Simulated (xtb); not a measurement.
xtb input (GFN1-xTB):

```bash
xtb mol.xyz --gfn 1 --opt tight --chrg 1 --uhf 0
```
mol.xyz:
```
2

Se    -0.00000000    -0.00000000    -0.68077172
Cl     0.00000000     0.00000000     1.36154344
```

Output:

```
           -------------------------------------------------
          |                Calculation Setup                |
           -------------------------------------------------

           -------------------------------------------------
          |                 G F N 1 - x T B                 |
           -------------------------------------------------

        Reference                      10.1021/acs.jctc.7b00118
      * Hamiltonian:
        H0-scaling (s, p, d)           1.850000    2.250000    2.000000
        zeta-weighting                 0.000000
      * Dispersion:
        s8                             2.400000
        a1                             0.630000
        a2                             5.000000
        s9                             0.000000
      * Repulsion:
        kExp                           1.500000
        rExp                           1.000000
      * Coulomb:
        alpha                          2.000000
        third order                    atomic
        anisotropic                    false
      * Halogen bond correction:
        rad-scale                      1.300000
        damping                        0.440000

          ...................................................
          :                      SETUP                      :
          :.................................................:
          :  # basis functions                  20          :
          :  # atomic orbitals                  18          :
          :  # shells                            6          :
          :  # electrons                        12          :
          :  # halogen bonds                     0          :
          :  max. iterations                   250          :
          :  Hamiltonian                  GFN1-xTB          :
          :  restarted?                      false          :
          :  GBSA solvation                  false          :
          :  PC potential                    false          :
          :  electronic temp.          300.0000000     K    :
          :  accuracy                    1.0000000          :
          :  -> integral cutoff          0.2500000E+02      :
          :  -> integral neglect         0.1000000E-07      :
          :  -> SCF convergence          0.1000000E-05 Eh   :
          :  -> wf. convergence          0.2000000E-04 e    :
          :  Broyden damping             0.4000000          :
          :  net charge                          1          :
          :  unpaired electrons                  0          :
          ...................................................

 iter      E             dE          RMSdq      gap      omega  full diag
   1     -5.3599454 -0.535995E+01  0.234E+01    0.00       0.0  T
   2     -1.9530685  0.340688E+01  0.341E+01    0.00       1.0  T
   3     -7.0115071 -0.505844E+01  0.420E+00    0.00       1.0  T
   4     -6.9897997  0.217074E-01  0.462E+00    0.00       1.0  T
   5     -7.0108251 -0.210254E-01  0.320E+00    0.00       1.0  T
   6     -7.0125538 -0.172872E-02  0.235E+00    0.00       1.0  T
   7     -7.0164784 -0.392460E-02  0.154E-01    0.00       1.0  T
[...]
      -------------------------------------------------------------
                  HL-Gap            0.0000000 Eh            0.0000 eV
             Fermi-level           -0.6953498 Eh          -18.9214 eV

 SCC (total)                   0 d,  0 h,  0 min,  0.004 sec
 SCC setup                      ...        0 min,  0.000 sec (  2.547%)
 Dispersion                     ...        0 min,  0.000 sec (  0.452%)
 classical contributions        ...        0 min,  0.000 sec (  0.179%)
 integral evaluation            ...        0 min,  0.001 sec ( 38.239%)
 iterations                     ...        0 min,  0.001 sec ( 14.029%)
 molecular gradient             ...        0 min,  0.001 sec ( 40.490%)
 printout                       ...        0 min,  0.000 sec (  3.533%)

         :::::::::::::::::::::::::::::::::::::::::::::::::::::
         ::                     SUMMARY                     ::
         :::::::::::::::::::::::::::::::::::::::::::::::::::::
         :: total energy              -7.011662888578 Eh    ::
         :: gradient norm              0.000333776210 Eh/a0 ::
         :: HOMO-LUMO gap              0.000000000000 eV    ::
         ::.................................................::
         :: SCC energy                -7.018621159624 Eh    ::
         :: -> electrostatic           0.153553778999 Eh    ::
         :: repulsion energy           0.007367905369 Eh    ::
         :: dispersion energy         -0.000409634323 Eh    ::
         :: halogen bond corr.         0.000000000000 Eh    ::
         :: add. restraining           0.000000000000 Eh    ::
         :: total charge               1.000000000000 e     ::
         :::::::::::::::::::::::::::::::::::::::::::::::::::::

           -------------------------------------------------
          |                Property Printout                |
           -------------------------------------------------

    * Orbital Energies and Occupations

         #    Occupation            Energy/Eh            Energy/eV
      -------------------------------------------------------------
         1        2.0000           -1.2749124             -34.6921
         2        2.0000           -1.2269774             -33.3878
         3        2.0000           -0.8166587             -22.2224
         4        2.0000           -0.7917089             -21.5435
         5        2.0000           -0.7917089             -21.5435
         6        1.0000           -0.6953498             -18.9214 (HOMO)
         7        1.0000           -0.6953498             -18.9214 (LUMO)
         8                         -0.5663791             -15.4120
         9                         -0.3971872             -10.8080
        10                         -0.3971872             -10.8080
        11                         -0.3872716             -10.5382
        12                         -0.3872716             -10.5382
        13                         -0.3858122             -10.4985
        14                         -0.3858122             -10.4985
        15                         -0.3506385              -9.5414
        16                         -0.3118813              -8.4867
        17                         -0.3118813              -8.4867
        18                          0.1060683               2.8863
      -------------------------------------------------------------
                  HL-Gap            0.0000000 Eh            0.0000 eV
             Fermi-level           -0.6953498 Eh          -18.9214 eV

  Mulliken/CM5 charges         n(s)   n(p)   n(d)
     1Se    0.42320  0.43006   1.980  3.524  0.073
     2Cl    0.57680  0.56994   1.958  4.437  0.029

Wiberg/Mayer (AO) data.
largest (>0.10) Wiberg bond orders for each atom

 ---------------------------------------------------------------------------
     #   Z sym  total        # sym  WBO       # sym  WBO       # sym  WBO
 ---------------------------------------------------------------------------
     1  34 Se   1.608 --     2 Cl   1.608
     2  17 Cl   1.608 --     1 Se   1.608
 ---------------------------------------------------------------------------

Topologies differ in total number of bonds
Writing topology from bond orders to xtbtopo.mol

 dipole moment from electron density (au)
     X       Y       Z
  -0.0000   0.0000   0.7317  total (Debye):    1.860

           -------------------------------------------------
          |                Geometry Summary                 |
           -------------------------------------------------

      molecular mass/u    :      114.4123261
   center of mass at/Å    :        0.0000000       0.0000000      -0.0416243
  moments of inertia/u·Å² :        0.2690809E-49   0.9877142E+02   0.9877142E+02
rotational constants/cm⁻¹ :        0.6264893E+51   0.1706732E+00   0.1706732E+00

 * 1 selected distances

     #   Z          #   Z                                           value/Å
     0   0          0   0                                         0.0000000 (max)
Note: The following floating-point exceptions are signalling: IEEE_UNDERFLOW_FLAG IEEE_DENORMAL
normal termination of xtb

 * 0 distinct bonds (by element types)

   Z      Z             #   av. dist./Å        max./Å        min./Å

optimized geometry written to: xtbopt.xyz

           -------------------------------------------------
          | TOTAL ENERGY               -7.011662888578 Eh   |
          | GRADIENT NORM               0.000333776210 Eh/α |
          | HOMO-LUMO GAP               0.000000000000 eV   |
           -------------------------------------------------

------------------------------------------------------------------------
------------------------------------------------------------------------
 total:
 SCF:
 ANC optimizer:
```

This is an excited singlet: at this geometry the triplet lies 1.04 eV lower at CCSD(T)/CBS(def2-TZVPPD,def2-QZVPPD).
